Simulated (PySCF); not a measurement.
Magnetic shielding above rings: a mixed set.

NICS is the negative of the GIAO shielding at a point without a nucleus: at the ring centre (0) and 1 Å above and below it (1); zz is the component along the ring normal. Level: GIAO PBE0/pcSseg-1 (PySCF, non-relativistic, gas phase) on the GFN2-xTB geometries, one conformer each. Atom numbers follow the mapped SMILES.

Question: Order these rings by mean NICS(1)zz, lowest (most negative) first (ppm).
A. ring C6–C7–C8–C9–C10–C11 in `[CH3:1][c:2]1[p:3][cH:4][cH:5][c:6]2[cH:7][cH:8][cH:9][cH:10][c:11]12`
B. ring Si3–C4–C5–S7 in `[CH3:1][NH:2][Si@@H:3]1[CH2:4][C@H:5]([CH3:6])[S:7]1`
C. ring P5–C6–C7–C8–C9 in `[CH3:1][C:2]([CH3:3])([CH3:4])[p:5]1[cH:6][cH:7][cH:8][cH:9]1`
D. ring P3–C4–C5–C6–C7 in `[CH2:1]=[CH:2][P:3]1[CH2:4][CH2:5][CH:6]=[C:7]1[CH2:8][CH3:9]`
E. ring P3–C4–C5–C6–C8–C9 in `[CH3:1][CH2:2][P:3]1[CH:4]=[CH:5][CH:6]([CH3:7])[CH:8]=[CH:9]1`
F. ring C7–C8–C9 in `[CH:1]#[C:2][P:3]([CH:4]([CH3:5])[CH3:6])[CH:7]1[CH2:8][CH2:9]1`
G. ring C2–C4–C5 in `[CH3:1][C:2]1([O-:3])[CH2:4][CH2:5]1` (charge -1)

Answer: A (-29.1), F (-22.7), G (-16.4), C (-14.4), E (-5.3), D (-2.9), B (6.0).

| SMILES | ring | NICS(0) | NICS(1) | NICS(1)zz | HOMA | rms pucker (Å) | ring atoms with four or more neighbours |
| --- | --- | --- | --- | --- | --- | --- | --- |
| Cc1pccc2ccccc12 | 6-membered carbocycle; formal bonds all aromatic | -8.7 | -11.8 | -29.1 | 0.84 | 0.00 | 0 |
| C#CP(C(C)C)C1CC1 | 3-membered carbocycle; formal bonds all single | -43.6 | -8.6 | -22.7 | – | 0.00 | 3 |
| CC1([O-])CC1 | 3-membered carbocycle; formal bonds all single | -34.8 | -6.2 | -16.4 | – | 0.00 | 3 |
| CC(C)(C)p1cccc1 | 5-membered ring with P; bonds drawn aromatic by RDKit's count | -5.4 | -6.7 | -14.4 | 0.24 | 0.05 | 0 |
| CCP1C=CC(C)C=C1 | 6-membered ring with P; formal bonds 2 double, 4 single | -2.6 | -3.8 | -5.3 | – | 0.24 | 1 |
| C=CP1CCC=C1CC | 5-membered ring with P; formal bonds 1 double, 4 single | -2.3 | -2.9 | -2.9 | – | 0.08 | 2 |
| CN[Si@@H]1C[C@H](C)S1 | 4-membered ring with S and Si; formal bonds all single | -2.7 | -1.3 | 6.0 | – | 0.06 | 3 |

NICS(0) gives another order. The isotropic NICS(1) gives another order. HOMA uses Krygowski's 1993 parameters; it is left out where a ring has a four-coordinate atom, a triple bond, no multiple bond or a kind of bond without parameters. NICS(1) and NICS(1)zz are means over the two faces.

Timing: 7 timed runs behind this (PBE0/pcSseg-1 NMR shielding; inputs of 12 to 22 atoms) took 21 s to 2.2 min of wall time each (median 59 s), on one thread of various AMD EPYC, Arm Neoverse and Intel Xeon processors (where recorded). Some hosts were shared with other jobs.
